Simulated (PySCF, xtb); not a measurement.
C9H8N2S, SMILES Cc1ccsc1-c1cncnc1.

GFN2-xTB in xtb at its own geometry gives an orbital gap of 2.43 eV and a dipole moment of 3.46 D.

Coordinates come from a B3LYP-D3(BJ)/def2-SVP optimisation. The structure was generated by enumeration, and PubChem lists no compound with its InChIKey, so it may never have been made. The values are those of a single conformer.

Problem. What does PySCF with PBE/def2-SVP give? (Estimate from the structure and the level; the computed values follow.)

Solution. gap 3.19 eV (levels -5.48 and -2.29 eV), dipole 3.05 D.
